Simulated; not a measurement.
CBr3, doublet, geometry from GFN2-xTB. Base run: SVWN5/pcseg-1 run with an electronic-structure code.

The input:
Input:
```yaml
crystal:
  periodic: [false, false, false]
  atoms:
    - {symbol: Br, position_ang: [-0.90210057, 1.60547864, 0.00874749]}
    - {symbol: C, position_ang: [-0.00024609, -0.00644433, 0.35123384]}
    - {symbol: Br, position_ang: [-0.93921857, -1.58329200, -0.04978510]}
    - {symbol: Br, position_ang: [1.84136133, -0.02108190, -0.01917391]}
basis:
  gaussian:
    orbitals: pcseg-1.json
hamiltonian:
  xc: {name: SVWN5}
magnetization: {spin_polarized: true, initial_magnetization: 1}
```
The basis file holds pcseg-1 in the JSON format of the Basis Set Exchange.

Each row names what was changed in the base input (with any setting that the change needs).

```json
[
 {"change": "base", "ΔE vs base (eV)": "0.00", "<S^2>": "0.752"},
 {"change": "charge = 0; multiplicity = 4; reference = restricted open-shell", "ΔE vs base (eV)": "4.34", "<S^2>": "3.750"},
 {"change": "charge = 2; multiplicity = 2", "ΔE vs base (eV)": "24.33", "<S^2>": "0.751"},
 {"change": "charge = 2; multiplicity = 2; reference = restricted open-shell", "ΔE vs base (eV)": "24.34", "<S^2>": "0.750"},
 {"change": "charge = 0; multiplicity = 6", "ΔE vs base (eV)": "11.39", "<S^2>": "8.754"},
 {"change": "charge = 0; multiplicity = 6; reference = restricted open-shell", "ΔE vs base (eV)": "11.43", "<S^2>": "8.750"},
 {"change": "charge = 0; multiplicity = 4", "ΔE vs base (eV)": "4.32", "<S^2>": "3.752"},
 {"change": "charge = -1; multiplicity = 1", "ΔE vs base (eV)": "-1.02", "<S^2>": "0.000"},
 {"change": "charge = 1; multiplicity = 3; reference = restricted open-shell", "ΔE vs base (eV)": "10.15", "<S^2>": "2.000"},
 {"change": "reference = restricted open-shell", "ΔE vs base (eV)": "0.02", "<S^2>": "0.750"},
 {"change": "charge = 1; multiplicity = 3", "ΔE vs base (eV)": "10.14", "<S^2>": "2.002"},
 {"change": "charge = 1; multiplicity = 1", "ΔE vs base (eV)": "8.29", "<S^2>": "0.000"}
]
```

All states are at the same geometry, so the differences are vertical. Another spin state of an ion may lie lower. Anions depend strongly on diffuse functions, and one that lies above the neutral species isn't bound at this level. A row whose <S^2> is well above S(S+1) is a mixture of spin states.
